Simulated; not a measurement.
A set of 12 reactions (ligand exchange), with CCSD(T)/CBS values in kJ/mol:

| reaction | ΔE |
| --- | --- |
| `[AlH2][CH2]CI` + CH₃NH₂ → `C[NH][AlH2]` + `CCI` | -108.7 |
| `CBS[SiH3]` + `O[Si](F)(Cl)O[SiH3]` → `F[Si](Cl)(O[SiH3])O[SiH3]` + `CBS` | -56.2 |
| `C[SiH]([AlH2])O[SiH3]` + `O[SiH2][AlH2]` → `[AlH2][O][SiH2][AlH2]` + `C[SiH2]O[SiH3]` | -178.8 |
| `C[CH2][SbH][SiH3]` + `C#CN` → `C#CN[SiH3]` + `C[CH2][SbH2]` | -15.0 |
| `O[CH]([SiH3])[GeH3]` + `[NH2][SnH]([OH])[F]` → `[NH2][SnH]([F])[O][SiH3]` + `O[CH2][GeH3]` | -113.0 |
| `C#[C][Zr]([Cl])([Cl])[Cl]` + HCl → `[Cl][Zr]([Cl])([Cl])[Cl]` + `C#C` | -132.2 |
| `[F][Ge]1([SiH3])[BH][CH2]1` + `[F][AlH][SH]` → `[F][AlH][S][SiH3]` + `[F][GeH]1[BH][CH2]1` | -34.5 |
| `C#CS[SiH3]` + `[OH][Zn][O][SiH3]` → `[SiH3][O][Zn][O][SiH3]` + `C#CS` | -46.6 |
| `C[NH][ZnH]` + `BS` → `B[S][ZnH]` + CH₃NH₂ | -82.0 |
| `FC[S][AlH2]` + `C[SeH]` → `C[Se][AlH2]` + `FCS` | -1.1 |
| `O[SiH]([SiH3])N[SiH3]` + `[OH][GaH][Br]` → `[SiH3][O][GaH][Br]` + `O[SiH2]N[SiH3]` | -106.7 |
| `C=C(F)[SiH](O)F` + `CN[SiH2]O` → `CN([SiH2]O)[SiH](O)F` + `C=CF` | -83.9 |

Gas-phase electronic energies from the program, PBE0-D4/def2-TZVP geometries. CBS: MP2 limit from def2 TZ/QZ plus the TZ coupled-cluster correction, frozen cores. This one scheme is used for every species. Functionals use def2-TZVPP. def2 core potentials past Kr. For Br, Ga, Ge, I, Sb, Se, Sn, Zr outer-core shells are correlated without core-valence functions, which leaves a few kJ/mol of doubt a bond. Scalar relativity is left out up to krypton. Each species was taken in one conformer, which may not be the lowest. Close contacts that the SMILES don't draw, and that count in the energies: Al···F 2.00 Å in `FC[S][AlH2]`.

Give the mean, mean absolute and largest difference (level minus CCSD(T)/CBS, kJ/mol) for: PBE-D4, r2SCAN-D4, ωB97X-V, ωB97M-V, r2SCAN, PBE0, HF/def2-TZVPP, SCS-MP2/def2-TZVPP, CCSD/def2-TZVPP, CCSD(T)/def2-TZVPP, HF/def2-QZVPP, MP2/def2-QZVPP, SCS-MP2/def2-QZVPP, CCSD/CBS(def2). (Estimate.)

The program gave:
```json
{"level": "PBE-D4", "mean": "12.2", "mean absolute": "13.6", "largest": "31.6"}
{"level": "r2SCAN-D4", "mean": "2.3", "mean absolute": "2.6", "largest": "9.2"}
{"level": "ωB97X-V", "mean": "0.7", "mean absolute": "2.1", "largest": "4.1"}
{"level": "ωB97M-V", "mean": "-0.2", "mean absolute": "1.9", "largest": "-4.4"}
{"level": "r2SCAN", "mean": "2.2", "mean absolute": "2.6", "largest": "8.3"}
{"level": "PBE0", "mean": "6.3", "mean absolute": "8.1", "largest": "17.8"}
{"level": "HF/def2-TZVPP", "mean": "-15.5", "mean absolute": "16.0", "largest": "-35.0"}
{"level": "SCS-MP2/def2-TZVPP", "mean": "-4.1", "mean absolute": "6.7", "largest": "-15.0"}
{"level": "CCSD/def2-TZVPP", "mean": "-2.4", "mean absolute": "4.3", "largest": "-7.9"}
{"level": "CCSD(T)/def2-TZVPP", "mean": "-0.1", "mean absolute": "2.7", "largest": "7.9"}
{"level": "HF/def2-QZVPP", "mean": "-16.7", "mean absolute": "17.0", "largest": "-37.3"}
{"level": "MP2/def2-QZVPP", "mean": "-2.2", "mean absolute": "3.7", "largest": "-10.9"}
{"level": "SCS-MP2/def2-QZVPP", "mean": "-4.5", "mean absolute": "5.8", "largest": "-14.8"}
{"level": "CCSD/CBS(def2)", "mean": "-2.3", "mean absolute": "2.3", "largest": "-4.8"}
```

The largest T1 diagnostic in the set is 0.017, for `B[S][ZnH]` (customary mark 0.02).

CCSD(T)/CBS is a level of theory with its own doubt, and the functionals carry their triple-zeta basis error, so these figures describe this set and don't rank the functionals.

Wall times of runs on species here (2 to 15 atoms): PBE-D4/def2-TZVPP single point (47 runs), 0.25 to 12 s each on 2 to 4 threads, plus one NVIDIA H100 GPU for 5 of the runs; r2SCAN-D4/def2-TZVPP single point (47 runs), 0.6 to 11 s each on 2 to 4 threads, plus one NVIDIA H100 GPU for 5 of the runs; wB97X-V/def2-TZVPP single point (47 runs), 0.6 to 17 s each on 2 to 4 threads, plus one NVIDIA H100 GPU for 5 of the runs; MP2/def2-QZVPP single point (35 runs), 2.7 to 49 s each on 2 to 4 threads, plus one NVIDIA H100 GPU for 5 of the runs; PBE0-D4/def2-TZVP relaxation (47 runs), 0.65 s to 4.3 min each on 2 to 4 threads, plus one NVIDIA H100 GPU for 6 of the runs; PBE0-D4/def2-TZVP vibrational analysis (38 runs), 1.5 s to 6.1 min each on 2 to 4 threads, plus one NVIDIA H100 GPU for one of the runs. They ran on various AMD EPYC, Arm Neoverse and Intel Xeon processors (where recorded). Some hosts and some GPUs were shared, so the times are rough. The program was a development build.
